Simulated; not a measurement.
Reaction (cleavage of the Ge–Al bond): `C[S][AlH][GeH3]` + `O[SiH2]S` → `O[SiH2][S][GeH3]` + `C[S][AlH2]`

Isolated molecules relaxed with PBE0-D4/def2-TZVP; ΔE leaves out vibrations. CCSD(T)/CBS is the MP2 limit (def2-TZVPP, def2-QZVPP) plus CCSD(T) − MP2 in def2-TZVPP, frozen cores. Functionals use def2-TZVPP. B3LYP here is the variant with VWN-RPA as its local correlation; programs differ in this. For Ge outer-core shells are correlated without core-valence functions, which leaves a few kJ/mol of doubt a bond. Scalar relativity is left out up to krypton. Each species was taken in one conformer, which may not be the lowest.

| level | ΔE (kcal/mol) | difference from CCSD(T)/CBS |
| --- | --- | --- |
| PBE-D4 | -1.5 | 1.8 |
| B3LYP-D4 | -3.2 | 0.1 |
| ωB97X-V | -4.0 | -0.7 |
| ωB97M-V | -4.0 | -0.7 |
| PBE | -1.0 | 2.3 |
| r2SCAN | -2.7 | 0.6 |
| PBE0 | -2.0 | 1.3 |
| B3LYP | -2.4 | 0.9 |
| HF/def2-TZVPP | -6.0 | -2.7 |
| MP2/def2-TZVPP | -5.0 | -1.7 |
| SCS-MP2/def2-TZVPP | -5.1 | -1.8 |
| CCSD/def2-TZVPP | -3.1 | 0.2 |
| CCSD(T)/def2-TZVPP | -3.1 | 0.2 |
| MP2/def2-QZVPP | -5.1 | -1.8 |
| SCS-MP2/def2-QZVPP | -5.3 | -2.0 |
| CCSD/CBS(def2) | -3.2 | 0.1 |
| CCSD(T)/CBS | -3.3 | 0 |

Largest T1 diagnostic among the species: 0.012.

The D4 term adds −0.8 kcal/mol with B3LYP and −0.4 kcal/mol with PBE0; it sums over pairs of atoms, weighted by their polarisabilities, and B3LYP, whose exchange is more repulsive, gets the larger term. From PBE to PBE0 (25 % exact exchange), in def2-TZVPP and without D4, ΔE moves by −1.0 kcal/mol.

CCSD(T)/CBS has its own doubt, a few kJ/mol and more with outer-core shells, so smaller differences from it don't rank the levels.

Wall times of runs on species here (7 to 11 atoms): PBE-D4/def2-TZVPP single point (4 runs), 1 to 3.9 s each on 2 to 4 threads; wB97X-V/def2-TZVPP single point (4 runs), 3 to 13 s each on 2 to 4 threads; MP2/def2-QZVPP single point (4 runs), 8 to 33 s each on 2 to 4 threads; PBE0-D4/def2-TZVP vibrational analysis (2 runs), 95 s to 1.9 min each on 2 threads. They ran on various AMD EPYC and Intel Xeon processors (where recorded). Some hosts were shared, and the program was a development build.
